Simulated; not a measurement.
Molecular dynamics of CH₁₀FNSi

Input file:

```yaml
crystal:
  periodic: [false, false, false]
  atoms:
    - { symbol: Si, position_ang: [-1.5091, -0.114, -0.1669] }
    - { symbol: C, position_ang: [0.0687, -0.0155, 1.3222] }
    - { symbol: H, position_ang: [-1.1787, -0.9992, -1.2834] }
    - { symbol: H, position_ang: [-2.2912, -1.0884, 0.6545] }
    - { symbol: H, position_ang: [-2.3223, 1.0799, -0.0147] }
    - { symbol: H, position_ang: [0.6241, 0.7172, -1.403] }
    - { symbol: F, position_ang: [-0.4929, 1.1639, -1.3285] }
    - { symbol: H, position_ang: [0.7891, -0.2063, 0.1356] }
    - { symbol: "N", position_ang: [1.5869, -0.076, -0.9298] }
    - { symbol: H, position_ang: [0.7076, 0.8579, 1.4628] }
    - { symbol: H, position_ang: [0.5497, -0.9266, 1.683] }
    - { symbol: H, position_ang: [-0.7167, 0.1475, 2.0636] }
    - { symbol: H, position_ang: [1.7223, -0.9187, -1.462] }
    - { symbol: H, position_ang: [2.4626, 0.3782, -0.7335] }
magnetization:
  spin_polarized: true
basis:
  gaussian: { orbitals: "6-31G" }
hamiltonian:
  xc: pbe
md:
  timestep: 0.5
  n_steps: 150
  ensemble: nve
  temperature: 600.0
  initial_velocities: maxwell_boltzmann
  seed: 511392
```

Command:

```bash
$ dft run input.yaml --threads 1 --pin off --max-ram 2048MiB --backend cpu --events-out ev --progress --plain --runs-dir out
```

It starts from a rough guess of a transition structure, not a stationary point.

Output, in part (one step line in 3, the closing report, with atoms numbered from 0):

```
md step     0: t =     0.00 fs  T =   600.0 K  F+E_penalty+E_count = -13269.59762600 eV  E_kin = 0.930672 eV  conserved = -13268.66695401 eV  (26 SCF iters)
md step     3: t =     1.50 fs  T =   702.2 K  F+E_penalty+E_count = -13269.75731329 eV  E_kin = 1.089219 eV  conserved = -13268.66809439 eV  (25 SCF iters)
md step     6: t =     3.00 fs  T =   768.4 K  F+E_penalty+E_count = -13269.86263486 eV  E_kin = 1.191867 eV  conserved = -13268.67076738 eV  (25 SCF iters)
md step     9: t =     4.50 fs  T =   603.5 K  F+E_penalty+E_count = -13269.60875477 eV  E_kin = 0.936051 eV  conserved = -13268.67270361 eV  (25 SCF iters)
md step    12: t =     6.00 fs  T =   385.9 K  F+E_penalty+E_count = -13269.25835758 eV  E_kin = 0.598558 eV  conserved = -13268.65979927 eV  (26 SCF iters)
md step    15: t =     7.50 fs  T =   753.1 K  F+E_penalty+E_count = -13269.84369221 eV  E_kin = 1.168111 eV  conserved = -13268.67558117 eV  (25 SCF iters)
md step    18: t =     9.00 fs  T =   842.0 K  F+E_penalty+E_count = -13269.97666614 eV  E_kin = 1.305993 eV  conserved = -13268.67067297 eV  (26 SCF iters)
md step    21: t =    10.50 fs  T =   710.3 K  F+E_penalty+E_count = -13269.76963676 eV  E_kin = 1.101776 eV  conserved = -13268.66786078 eV  (25 SCF iters)
md step    24: t =    12.00 fs  T =   614.0 K  F+E_penalty+E_count = -13269.61835387 eV  E_kin = 0.952456 eV  conserved = -13268.66589748 eV  (26 SCF iters)
md step    27: t =    13.50 fs  T =   710.1 K  F+E_penalty+E_count = -13269.76799138 eV  E_kin = 1.101449 eV  conserved = -13268.66654260 eV  (26 SCF iters)
md step    30: t =    15.00 fs  T =   903.7 K  F+E_penalty+E_count = -13270.07721393 eV  E_kin = 1.401698 eV  conserved = -13268.67551630 eV  (26 SCF iters)
md step    33: t =    16.50 fs  T =   621.6 K  F+E_penalty+E_count = -13269.63353664 eV  E_kin = 0.964170 eV  conserved = -13268.66936618 eV  (25 SCF iters)
md step    36: t =    18.00 fs  T =   616.3 K  F+E_penalty+E_count = -13269.62534489 eV  E_kin = 0.955967 eV  conserved = -13268.66937820 eV  (24 SCF iters)
md step    39: t =    19.50 fs  T =   928.1 K  F+E_penalty+E_count = -13270.11427325 eV  E_kin = 1.439575 eV  conserved = -13268.67469813 eV  (25 SCF iters)
md step    42: t =    21.00 fs  T =   813.9 K  F+E_penalty+E_count = -13269.93076028 eV  E_kin = 1.262475 eV  conserved = -13268.66828486 eV  (28 SCF iters)
md step    45: t =    22.50 fs  T =   693.5 K  F+E_penalty+E_count = -13269.74128182 eV  E_kin = 1.075763 eV  conserved = -13268.66551923 eV  (27 SCF iters)
md step    48: t =    24.00 fs  T =   812.8 K  F+E_penalty+E_count = -13269.92663203 eV  E_kin = 1.260756 eV  conserved = -13268.66587586 eV  (26 SCF iters)
md step    51: t =    25.50 fs  T =  1101.6 K  F+E_penalty+E_count = -13270.38322319 eV  E_kin = 1.708725 eV  conserved = -13268.67449826 eV  (26 SCF iters)
md step    54: t =    27.00 fs  T =   939.5 K  F+E_penalty+E_count = -13270.13090411 eV  E_kin = 1.457285 eV  conserved = -13268.67361923 eV  (26 SCF iters)
md step    57: t =    28.50 fs  T =   847.2 K  F+E_penalty+E_count = -13269.97887940 eV  E_kin = 1.314036 eV  conserved = -13268.66484350 eV  (26 SCF iters)
md step    60: t =    30.00 fs  T =  1239.4 K  F+E_penalty+E_count = -13270.59901181 eV  E_kin = 1.922444 eV  conserved = -13268.67656734 eV  (26 SCF iters)
md step    63: t =    31.50 fs  T =  1143.9 K  F+E_penalty+E_count = -13270.44295298 eV  E_kin = 1.774300 eV  conserved = -13268.66865275 eV  (25 SCF iters)
md step    66: t =    33.00 fs  T =  1023.2 K  F+E_penalty+E_count = -13270.25207876 eV  E_kin = 1.587037 eV  conserved = -13268.66504179 eV  (26 SCF iters)
md step    69: t =    34.50 fs  T =  1192.6 K  F+E_penalty+E_count = -13270.51686276 eV  E_kin = 1.849933 eV  conserved = -13268.66693024 eV  (26 SCF iters)
md step    72: t =    36.00 fs  T =  1436.4 K  F+E_penalty+E_count = -13270.90720388 eV  E_kin = 2.228039 eV  conserved = -13268.67916455 eV  (25 SCF iters)
md step    75: t =    37.50 fs  T =  1055.5 K  F+E_penalty+E_count = -13270.30175804 eV  E_kin = 1.637172 eV  conserved = -13268.66458581 eV  (26 SCF iters)
md step    78: t =    39.00 fs  T =  1040.8 K  F+E_penalty+E_count = -13270.28828995 eV  E_kin = 1.614387 eV  conserved = -13268.67390323 eV  (25 SCF iters)
md step    81: t =    40.50 fs  T =  1103.5 K  F+E_penalty+E_count = -13270.38382918 eV  E_kin = 1.711737 eV  conserved = -13268.67209231 eV  (25 SCF iters)
md step    84: t =    42.00 fs  T =   927.3 K  F+E_penalty+E_count = -13270.10510291 eV  E_kin = 1.438337 eV  conserved = -13268.66676584 eV  (26 SCF iters)
md step    87: t =    43.50 fs  T =   916.4 K  F+E_penalty+E_count = -13270.08669161 eV  E_kin = 1.421492 eV  conserved = -13268.66519933 eV  (27 SCF iters)
md step    90: t =    45.00 fs  T =  1195.7 K  F+E_penalty+E_count = -13270.52275589 eV  E_kin = 1.854752 eV  conserved = -13268.66800420 eV  (26 SCF iters)
md step    93: t =    46.50 fs  T =  1471.2 K  F+E_penalty+E_count = -13270.96025461 eV  E_kin = 2.282080 eV  conserved = -13268.67817464 eV  (25 SCF iters)
md step    96: t =    48.00 fs  T =  1230.6 K  F+E_penalty+E_count = -13270.57246027 eV  E_kin = 1.908820 eV  conserved = -13268.66364025 eV  (25 SCF iters)
md step    99: t =    49.50 fs  T =  1341.9 K  F+E_penalty+E_count = -13270.75337566 eV  E_kin = 2.081375 eV  conserved = -13268.67200025 eV  (26 SCF iters)
md step   102: t =    51.00 fs  T =  1494.7 K  F+E_penalty+E_count = -13270.99170304 eV  E_kin = 2.318415 eV  conserved = -13268.67328770 eV  (26 SCF iters)
md step   105: t =    52.50 fs  T =  1336.6 K  F+E_penalty+E_count = -13270.74164975 eV  E_kin = 2.073255 eV  conserved = -13268.66839443 eV  (24 SCF iters)
md step   108: t =    54.00 fs  T =  1201.0 K  F+E_penalty+E_count = -13270.52883915 eV  E_kin = 1.862827 eV  conserved = -13268.66601258 eV  (28 SCF iters)
md step   111: t =    55.50 fs  T =  1332.1 K  F+E_penalty+E_count = -13270.73350389 eV  E_kin = 2.066276 eV  conserved = -13268.66722823 eV  (26 SCF iters)
md step   114: t =    57.00 fs  T =  1523.4 K  F+E_penalty+E_count = -13271.04411121 eV  E_kin = 2.363014 eV  conserved = -13268.68109716 eV  (26 SCF iters)
md step   117: t =    58.50 fs  T =  1164.0 K  F+E_penalty+E_count = -13270.46722577 eV  E_kin = 1.805491 eV  conserved = -13268.66173479 eV  (26 SCF iters)
md step   120: t =    60.00 fs  T =  1264.2 K  F+E_penalty+E_count = -13270.63550568 eV  E_kin = 1.960937 eV  conserved = -13268.67456842 eV  (26 SCF iters)
md step   123: t =    61.50 fs  T =  1255.4 K  F+E_penalty+E_count = -13270.61981582 eV  E_kin = 1.947335 eV  conserved = -13268.67248047 eV  (26 SCF iters)
md step   126: t =    63.00 fs  T =  1005.9 K  F+E_penalty+E_count = -13270.22485729 eV  E_kin = 1.560197 eV  conserved = -13268.66466028 eV  (27 SCF iters)
md step   129: t =    64.50 fs  T =  1083.2 K  F+E_penalty+E_count = -13270.34454110 eV  E_kin = 1.680177 eV  conserved = -13268.66436368 eV  (27 SCF iters)
md step   132: t =    66.00 fs  T =  1494.3 K  F+E_penalty+E_count = -13270.99209289 eV  E_kin = 2.317822 eV  conserved = -13268.67427106 eV  (25 SCF iters)
md step   135: t =    67.50 fs  T =  1497.7 K  F+E_penalty+E_count = -13270.99904007 eV  E_kin = 2.323161 eV  conserved = -13268.67587938 eV  (26 SCF iters)
md step   138: t =    69.00 fs  T =  1264.6 K  F+E_penalty+E_count = -13270.62538440 eV  E_kin = 1.961609 eV  conserved = -13268.66377516 eV  (26 SCF iters)
md step   141: t =    70.50 fs  T =  1492.3 K  F+E_penalty+E_count = -13270.99125701 eV  E_kin = 2.314758 eV  conserved = -13268.67649875 eV  (26 SCF iters)
md step   144: t =    72.00 fs  T =  1347.9 K  F+E_penalty+E_count = -13270.76123522 eV  E_kin = 2.090825 eV  conserved = -13268.67041007 eV  (27 SCF iters)
md step   147: t =    73.50 fs  T =  1080.7 K  F+E_penalty+E_count = -13270.34032822 eV  E_kin = 1.676360 eV  conserved = -13268.66396829 eV  (26 SCF iters)
md step   150: t =    75.00 fs  T =  1193.1 K  F+E_penalty+E_count = -13270.51690777 eV  E_kin = 1.850609 eV  conserved = -13268.66629871 eV  (27 SCF iters)
Total energy: -13270.51694156 eV, -487.6825025229 hartree
Atom 0 at    -1.811330    -0.579903     0.156015 Å, force     2.008202     0.315143     1.234599 eV/Å
Atom 1 at    -0.613738     0.320492     1.606349 Å, force    -0.989669    -0.088373    -1.339134 eV/Å
Atom 2 at    -0.830732    -1.229474    -0.907531 Å, force    -0.815019     0.061794     0.575129 eV/Å
Atom 3 at    -2.675174    -1.598518     1.007789 Å, force     0.454467     0.412876    -0.782816 eV/Å
Atom 4 at    -2.635885     0.458477    -0.516619 Å, force    -0.395223     0.094855    -0.196298 eV/Å
Atom 5 at     0.518895     0.782240    -1.670014 Å, force     0.268085     1.970928     0.911586 eV/Å
Atom 6 at     0.089257     1.720587    -1.353521 Å, force     0.444325    -1.961731    -0.689559 eV/Å
Atom 7 at     2.649583     0.149208    -0.749563 Å, force    -2.066611    -1.018957    -1.829590 eV/Å
Atom 8 at     2.007560    -0.160805    -1.615623 Å, force     1.714244    -1.256190     0.331239 eV/Å
Atom 9 at    -0.037786     1.225288     1.283453 Å, force    -0.745944    -0.450487    -0.324182 eV/Å
Atom 10 at     0.135960    -0.418483     1.920307 Å, force    -0.288989    -0.213691     0.516967 eV/Å
Atom 11 at    -1.403213     0.587055     2.344548 Å, force     0.781255    -0.128909     0.269567 eV/Å
Atom 12 at     1.663572    -1.241215    -1.523996 Å, force     1.446081     2.985235    -0.223646 eV/Å
Atom 13 at     2.696059    -0.009406    -2.466731 Å, force    -1.815205    -0.722493     1.546139 eV/Å
Dipole moment:     0.799354    -0.644549    -0.134642 e Å
```

The run went to its last step. The conserved energy stayed within 1 meV per atom of its start (net change 0.047 meV per atom), so the integration is sound. The system heated up, since it started high on the potential surface and ran downhill. A run of 0.075 ps of so small a system gives no equilibrium averages. The orbitals stay closed-shell, which can raise the energy where a bond breaks towards radicals; this wasn't checked here. Limits of this set-up: no polarisation functions.

The step under study would form Si1–F7, H6–N9, C2–H8 and break Si1–C2, H6–F7, H8–N9. These pairs go: Si1–F7 2.00 → 3.34 Å, H6–N9 1.33 → 1.76 Å, C2–H8 1.40 → 4.03 Å, Si1–C2 2.17 → 2.09 Å, H6–F7 1.21 → 1.08 Å, H8–N9 1.34 → 1.12 Å. In the last frame they stand as before the step (other bonds may differ from the relaxed reactants and products). These pairs come and go: their bonding changes 9 times, last at 66 of 75 fs, so the outcome isn't settled. It ends as CH6Si + FH + H3N. Pairs count as bonded within 1.25 times the sum of covalent radii (0.12 Å more for H–H).

Last frame:

```xyz
14
Properties=species:S:1:pos:R:3
Si -1.811 -0.580 0.156
C -0.614 0.321 1.606
H -0.831 -1.230 -0.907
H -2.675 -1.599 1.008
H -2.636 0.459 -0.517
H 0.519 0.782 -1.670
F 0.089 1.721 -1.353
H 2.650 0.149 -0.750
N 2.008 -0.161 -1.616
H -0.038 1.225 1.284
H 0.136 -0.418 1.920
H -1.403 0.587 2.345
H 1.664 -1.241 -1.524
H 2.696 -0.009 -2.467
```

The run took 10 min on 1 thread of Intel(R) Xeon(R) Platinum 8375C CPU @ 2.90GHz (Ice Lake), with other jobs on the host, peak memory 0.15 GiB.
